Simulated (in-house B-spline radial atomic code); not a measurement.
Inner levels of dubnium as electrons are removed. A shift is the extra binding of the orbital against the neutral atom ([Rn] 5f14 6d3/2(3) 7s2). The density at the nucleus is averaged over the nuclear charge. Computed with a radial B-spline atomic code at the basis-set limit: Dirac-Hartree-Fock, jj configuration that fills j = l - 1/2 first, finite nuclei.

A number in brackets counts the electrons of a j subshell.

```tsv
ion	configuration	shift of 2p3/2 (eV)	shift of 3d5/2 (eV)	shift of 4d3/2 (eV)	radius of 2p3/2 (bohr)	radius of 3d5/2 (bohr)	radius of 4d3/2 (bohr)	Σ<r²> (bohr²)	change of density at nucleus (bohr⁻³)
Db	[Rn] 5f14 6d3/2(3) 7s2	0	0	0	0.048118	0.11984	0.28542	87.187	-
Db+	[Rn] 5f14 6d3/2(2) 7s2	?	?	?	?	?	?	?	?
Db2+	[Rn] 5f14 6d3/2(2) 7s1	17.869	17.833	17.807	0.048118	0.11984	0.28542	59.929	-214.2
Db3+	[Rn] 5f14 6d3/2(2)	?	?	?	?	?	?	?	?
Db4+	[Rn] 5f14 6d3/2(1)	?	?	?	?	?	?	?	?
Db5+	[Rn] 5f14	54.52	54.266	54.037	0.048118	0.11984	0.28544	39.448	-616.2
Db6+	[Rn] 5f5/2(6) 5f7/2(7)	77.27	77.265	77.067	0.048119	0.11984	0.28542	37.168	-130.1
Db7+	[Rn] 5f5/2(6) 5f7/2(6)	101.33	101.59	101.37	0.048119	0.11984	0.28539	35.124	399
Db8+	[Rn] 5f5/2(6) 5f7/2(5)	126.63	127.16	126.86	0.048119	0.11984	0.28536	33.271	967.8
Db9+	[Rn] 5f5/2(6) 5f7/2(4)	153.12	153.93	153.47	0.04812	0.11984	0.28532	31.574	1574.8
```

Task: Fill in the row of Db+.

Result: shift of 2p3/2 (eV): 9.2452; shift of 3d5/2 (eV): 9.2163; shift of 4d3/2 (eV): 9.184; radius of 2p3/2 (bohr): 0.048118; radius of 3d5/2 (bohr): 0.11984; radius of 4d3/2 (bohr): 0.28543; Σ<r²> (bohr²): 72.605; change of density at nucleus (bohr⁻³): 288.9.

Task: Fill in the row of Db3+.

Result: shift of 2p3/2 (eV): 27.411; shift of 3d5/2 (eV): 27.358; shift of 4d3/2 (eV): 27.335; radius of 2p3/2 (bohr): 0.048118; radius of 3d5/2 (bohr): 0.11984; radius of 4d3/2 (bohr): 0.28542; Σ<r²> (bohr²): 49.747; change of density at nucleus (bohr⁻³): -884.7.

Task: Fill in the row of Db4+.

Result: shift of 2p3/2 (eV): 40.434; shift of 3d5/2 (eV): 40.295; shift of 4d3/2 (eV): 40.186; radius of 2p3/2 (bohr): 0.048118; radius of 3d5/2 (bohr): 0.11984; radius of 4d3/2 (bohr): 0.28543; Σ<r²> (bohr²): 44.13; change of density at nucleus (bohr⁻³): -766.

Timing: 10 timed runs behind this took 1.2 to 2.1 s of wall time each (median 1.7 s), on one thread (processor not recorded).
